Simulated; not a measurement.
```yaml
crystal:
  periodic: [false, false, false]
  atoms:
    - {symbol: Sn, position_ang: [-5.096798, 1.899649, -0.227401]}
    - {symbol: Sn, position_ang: [1.853656, -4.362052, -0.095487]}
    - {symbol: Sn, position_ang: [-1.537234, -1.388318, 0.088452]}
    - {symbol: Sn, position_ang: [-1.402966, 2.073381, 3.009816]}
    - {symbol: Sn, position_ang: [1.854061, -1.227794, 3.085677]}
    - {symbol: Sn, position_ang: [1.903540, 2.110393, 0.017495]}
    - {symbol: Sn, position_ang: [-1.601174, 5.347913, -0.106386]}
    - {symbol: Sn, position_ang: [4.924412, -1.455692, 0.109126]}
    - {symbol: Sn, position_ang: [-3.246496, 0.227084, -1.322816]}
    - {symbol: Sn, position_ang: [-3.185784, 3.300767, 1.492204]}
    - {symbol: Sn, position_ang: [0.080583, -3.127494, -1.724315]}
    - {symbol: Sn, position_ang: [3.474733, -2.919660, 1.700105]}
    - {symbol: Sn, position_ang: [0.321726, 3.646647, -1.376496]}
    - {symbol: Sn, position_ang: [3.568332, 0.837030, -1.148761]}
    - {symbol: Sn, position_ang: [0.315307, 0.256536, 1.480006]}
    - {symbol: C, position_ang: [-1.325079, -4.478815, -2.889181]}
    - {symbol: H, position_ang: [-5.941461, 3.287627, -1.146770]}
    - {symbol: H, position_ang: [-5.730544, 1.210419, 1.244231]}
    - {symbol: H, position_ang: [2.792543, -5.770579, -1.474106]}
    - {symbol: H, position_ang: [0.980891, -5.633784, 0.958876]}
    - {symbol: H, position_ang: [-2.487843, -2.209397, 0.989198]}
    - {symbol: H, position_ang: [-2.474758, 0.861457, 4.170670]}
    - {symbol: H, position_ang: [-0.451748, 2.971509, 4.213381]}
    - {symbol: H, position_ang: [0.581548, -2.418910, 4.436886]}
    - {symbol: H, position_ang: [2.707305, -0.333688, 4.148273]}
    - {symbol: H, position_ang: [2.547177, 2.766470, 1.195448]}
    - {symbol: H, position_ang: [-2.738286, 6.635292, -0.847989]}
    - {symbol: H, position_ang: [-0.761338, 6.367284, 1.090923]}
    - {symbol: H, position_ang: [6.016110, -2.516652, -0.872909]}
    - {symbol: H, position_ang: [5.996927, -0.706126, 1.244820]}
    - {symbol: H, position_ang: [-4.711158, -1.111733, -2.351633]}
    - {symbol: H, position_ang: [-2.110684, 1.051310, -2.958837]}
    - {symbol: H, position_ang: [-4.377347, 4.638732, 2.544558]}
    - {symbol: H, position_ang: [-1.734621, -3.703603, -3.379142]}
    - {symbol: H, position_ang: [-0.637680, -4.818460, -3.547570]}
    - {symbol: H, position_ang: [-1.820918, -4.874536, -2.137514]}
    - {symbol: H, position_ang: [1.130725, -2.011065, -2.923555]}
    - {symbol: H, position_ang: [4.126415, -4.141582, 2.506714]}
    - {symbol: H, position_ang: [-0.762299, 2.758598, -2.651876]}
    - {symbol: H, position_ang: [1.331263, 4.807790, -2.637067]}
    - {symbol: H, position_ang: [2.515599, -0.175987, -2.915360]}
    - {symbol: H, position_ang: [4.714685, 1.553520, -2.300766]}
basis:
  gaussian: {orbitals: def2-SVP, fitting: {mean_field: def2-universal-jkfit}}
total_charge: -1
magnetization: {spin_polarized: true, initial_magnetization: 1}
hamiltonian: {xc: {name: wB97X}, pseudopotentials: {relativity: scalar}}
scf: {omitted_lower_state_checks: [starts]}
```

```sh
$ dft run in.yaml --threads 2 --pin off --events-out ev --progress --plain --max-ram 20480MiB --backend cuda --devices 0, --max-vram 18GiB
```

Shortened log:

```
Functional definition: wB97X
3813 factors; integrals over basis functions are off by at most 4.2e-1 eV
3813 factors; integrals over basis functions are off by at most 4.3e-7 eV
mean field evaluation 1: about -88933.5407 eV, gradient 3.6e1 eV
mean field evaluation 2: about -88935.2720 eV, gradient 3.5e1 eV
mean field evaluation 4: about -88943.7444 eV, gradient 2.3e0 eV
mean field evaluation 8: about -88943.7318 eV, gradient 3.9e-1 eV
mean field evaluation 16: about -88943.7658 eV, gradient 3.3e-2 eV
mean field evaluation 32: about -88943.7660 eV, gradient 7.5e-5 eV
mean field -88943.76595418 eV, -3268.6231105662 hartree, gradient 2.1e-5 eV, S^2 0.773789; 0 other end points of the search recorded, 0 dependent functions left out
reference -88943.76585906 eV, -3268.6231070706 hartree; 182, 181 occupied and 352, 353 virtual orbitals, 3813 factors
Total energy: -88943.76585906 eV, -3268.6231070706 hartree
Relativity: scalar
Checks for a lower state left out: starts
```

Run time 30 s (2 threads of AMD EPYC 7R13 on a shared host and a share (18 GiB) of an NVIDIA H100 80GB HBM3), peak host memory 1.9 GiB.

In the def2 sets Sn takes a core potential; there is no spin–orbit coupling. The highest occupied level of an anion often lies above zero with these methods, and sets without diffuse functions describe the outer electron poorly.
